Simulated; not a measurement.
Reactions of `FC[Se][AlH2]`.

Isolated molecules relaxed with PBE0-D4/def2-TZVP; ΔE leaves out vibrations. CBS: MP2 limit from def2 TZ/QZ plus the TZ coupled-cluster correction, frozen cores. This one scheme is used for every species. Functionals use def2-TZVPP. B3LYP here is the variant with VWN-RPA as its local correlation; programs differ in this. For Se outer-core shells are correlated without core-valence functions, which leaves a few kJ/mol of doubt a bond. Scalar relativity is left out up to krypton. Each species was taken in one conformer, which may not be the lowest. Close contacts that the SMILES don't draw, and that count in the energies: Al···F 2.01 Å in `FC[Se][AlH2]`.

```json
{"reaction": "`FC[Se][AlH2]` + `FC=C(F)F` → `FCC(F)=C(F)F` + `[AlH2][SeH]`", "CCSD(T)/CBS(def2) (eV)": "?"}
{"reaction": "`FC[Se][AlH2]` + SiH₄ → `[AlH2][Se][SiH3]` + `CF`", "CCSD(T)/CBS(def2) (eV)": "?"}
{"reaction": "`FC[Se][AlH2]` + CH₃OH → `OC[Se]CF` + `[AlH3]`", "CCSD(T)/CBS(def2) (eV)": "?"}
{"reaction": "`FC[Se][AlH2]` + `BC` → `CB[Se]CF` + `[AlH3]`", "CCSD(T)/CBS(def2) (eV)": "0.39"}
{"reaction": "`FC[Se][AlH2]` + `C=NC` → `C/N=C\\[Se][AlH2]` + `CF`", "CCSD(T)/CBS(def2) (eV)": "-0.09"}
{"reaction": "`FC[Se][AlH2]` → `[CH]F` + `[AlH2][SeH]`", "CCSD(T)/CBS(def2) (eV)": "3.71"}
{"reaction": "`FC[Se][AlH2]` + H₂ → `[AlH2][SeH]` + `CF`", "CCSD(T)/CBS(def2) (eV)": "-0.63"}
{"reaction": "`FC[Se][AlH2]` + SiH₄ → `FC[Se][SiH3]` + `[AlH3]`", "CCSD(T)/CBS(def2) (eV)": "0.80"}
{"reaction": "`FC[Se][AlH2]` + `OCF` → `FCOCF` + `[AlH2][SeH]`", "CCSD(T)/CBS(def2) (eV)": "0.00"}
{"reaction": "`FC[Se][AlH2]` + CH₄ → `C[Se][AlH2]` + `CF`", "CCSD(T)/CBS(def2) (eV)": "0.19"}
```

Problem. Fill in the missing values. (An estimate is asked.)

Solution. The program gave: `FC[Se][AlH2]` + `FC=C(F)F` → `FCC(F)=C(F)F` + `[AlH2][SeH]`: -0.21 eV; `FC[Se][AlH2]` + SiH₄ → `[AlH2][Se][SiH3]` + `CF`: -1.10 eV; `FC[Se][AlH2]` + CH₃OH → `OC[Se]CF` + `[AlH3]`: +1.63 eV.

Largest T1 diagnostic: 0.018, for `[CH]F`.

Wall-clock times of runs on species here (2 to 11 atoms): PBE0-D4/def2-TZVPP single point (21 runs), 0.05 to 4.4 s each on 2 to 4 threads; CCSD(T)/def2-TZVPP single point (21 runs), 0.1 s to 5.4 min each on 2 to 4 threads, plus one NVIDIA H100 GPU for one of the runs; PBE0-D4/def2-TZVP relaxation (21 runs), 0.15 s to 2.5 min each on 2 to 4 threads; PBE0-D4/def2-TZVP vibrational analysis (16 runs), 0.15 s to 2.5 min each on 2 to 4 threads. They ran on various AMD EPYC, Arm Neoverse and Intel Xeon processors (where recorded). Some hosts and some GPUs were shared with other jobs. The program was a development build.
